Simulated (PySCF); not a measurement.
**Field gradients at the hydrogen positions**

Compound: C2H6GeO2S.
Structure used (PBE0-D3(BJ)/def2-SVP), in Å, numbered top down from 1:
```
atom  x, y, z in Å
C1     1.8771    0.4433    0.7621
S2     0.9903    1.6544   -0.2700
Ge3   -0.4042    0.3026   -1.3292
C4    -1.7244   -0.5620   -0.1030
O5    -2.8078   -0.9328   -0.4622
O6    -1.2771   -0.7206    1.1506
H7     1.1824   -0.0938    1.4216
H8     2.4435   -0.2701    0.1462
H9     2.5838    1.0187    1.3752
H10   -1.1967    1.1449   -2.3334
H11    0.3587   -0.8466   -2.0178
H12   -1.9858   -1.1643    1.6504
```

Level: PBE0/pcSseg-1 (PySCF, non-relativistic); Q(2H) = 0.00286 b; rigid geometry, the same for H and D, with no vibrational averaging.

**Question.** Rank these positions by the coupling χzz of a deuteron there, largest first.
A. H9 (methyl hydrogen)
B. H12 (acid proton)
C. H11 (Ge–H hydrogen)
D. H7 (methyl hydrogen)

**Answer.** B (283 kHz), A (197 kHz), D (192 kHz), C (88 kHz).

**Question.** What are Vzz, η and χzz (234.96 MHz × Q × Vzz) at all hydrogens?

**Answer.** 
| atom | bonded to | bond length (Å) | Vzz (au) | η | χzz (kHz) |
| --- | --- | --- | --- | --- | --- |
| H7 | C1 | 1.098 | 0.2860 | 0.03 | 192 |
| H8 | C1 | 1.100 | 0.2902 | 0.04 | 195 |
| H9 | C1 | 1.098 | 0.2931 | 0.05 | 197 |
| H10 | Ge3 | 1.532 | 0.1353 | 0.01 | 91 |
| H11 | Ge3 | 1.542 | 0.1307 | 0.00 | 88 |
| H12 | O6 | 0.974 | 0.4218 | 0.10 | 283 |

**Question.** Average by the element that carries the hydrogen.

**Answer.** on C: 195 kHz over 3 positions, mean bond length 1.099 Å; on Ge: 89 kHz over 2 positions, mean bond length 1.537 Å; on O: 283 kHz over 1 position, mean bond length 0.974 Å.

The structure is a single PBE0-D3(BJ)/def2-SVP conformer in the gas phase; no vibrational or solvent corrections. The calculation is non-relativistic, for germanium too. The small basis limits the accuracy of the gradients.

The run behind these numbers computed NMR shieldings as well. Hardware: one thread of an Arm Neoverse V2, no GPU, shared host with 32 logical CPUs at a one-minute load of 12. Cost: 16 s wall, 0.93 GiB resident at most.
